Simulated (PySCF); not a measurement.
## Np: ionisation energy

Np [Rn] 5f4 6d1 7s2 (high-spin determinant) → Np⁺ [Rn] 5f4 6d1 7s1 (high-spin determinant), as a difference of total energies. Computed with PySCF 2.14 in ANO-RCC-VTZP (9s8p6d4f2g1h, 120 functions), with the spin-free X2C one-electron Hamiltonian (Gaussian nucleus). Correlated levels: valence: [Xe] 4f14 5d10 frozen; valence and next inner shell: [Kr] 4d10 4f14 frozen. The calculations carry no spin-orbit coupling.

| method | ionisation energy (eV) |
| --- | --- |
| UHF | 4.950 |
| MP2 (valence) | 6.050 |
| SCS-MP2 (valence) | 6.121 |
| MP2 (valence and next inner shell) | 6.109 |
| SCS-MP2 (valence and next inner shell) | 6.152 |

How much does correlation contribute at MP2 (valence and next inner shell)?

6.109 − (4.950) = 1.159 eV, measured against UHF.

The reference lies between the lowest fine-structure levels, while these numbers refer to the centres of the terms.

Errors of the correlated levels include the incompleteness of this basis and the frozen core.

One determinant can mix LS terms or lose the atom's symmetry, so its energy needn't be that of a pure term.

For comparison: 6.266 eV (measured; NIST Atomic Spectra Database, ionization energies).
